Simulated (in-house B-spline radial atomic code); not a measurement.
# Ionising Th with different functionals

Computed with a radial B-spline atomic code at the basis-set limit: scalar-relativistic (spin-free X2C) Hamiltonian, Fermi nucleus of rms radius 5.7848 fm, spin-polarised at highest spin, spherical fractional occupations for the functionals, and exact exchange of hybrids averaged over the configuration. The ionisation energy is the difference of two self-consistent energies, [Rn] 6d2 7s2 → [Rn] 6d1 7s2, without Breit or QED terms; ε is the level of the shell that loses the electron (its least bound occupied spin orbital). There is no spin-orbit coupling in this Hamiltonian.

```tsv
method	rung	ΔSCF (eV)	-ε(6d) (eV)
PBE0	global hybrid	6.44	4.29
B3LYP	global hybrid	6.34	3.99
TPSSh	global hybrid	6.45	3.76
M06-2X	global hybrid	6.21	5.21
BHandHLYP	global hybrid	6.10	4.86
r2SCAN0	global hybrid	?	?
B97-1	global hybrid	?	?
HSE06	range-separated hybrid	6.43	3.89
wB97X	range-separated hybrid	6.08	6.09
CAM-B3LYP	range-separated hybrid	6.19	5.21
LC-wPBE	range-separated hybrid	6.25	6.48
```

What does r2SCAN0 give?

ΔSCF 6.50 eV, and -ε(6d) = 4.39 eV.

What does B97-1 give?

ΔSCF 6.34 eV, and -ε(6d) = 4.04 eV.

Among the functionals, which spreads more, the ΔSCF values or the orbital energies?

The orbital energies: ΔSCF values span about 0.42 eV and the orbital energies 2.71 eV; here energy differences depend much less on the functional than eigenvalues do.

How do they compare with the NIST value?

NIST lists 6.307 eV (measured, ground level to ground level). Errors run from -0.22 to +0.20 eV; B97-1 is closest (+0.03 eV), but part of that can be cancellation, since the calculations leave out spin-orbit coupling, Breit-QED terms, multiplet and fine-structure energies.

Cost: 11 timed runs behind this took 1.5 to 13 s of wall time each (median 2 s), on one thread (processor not recorded).
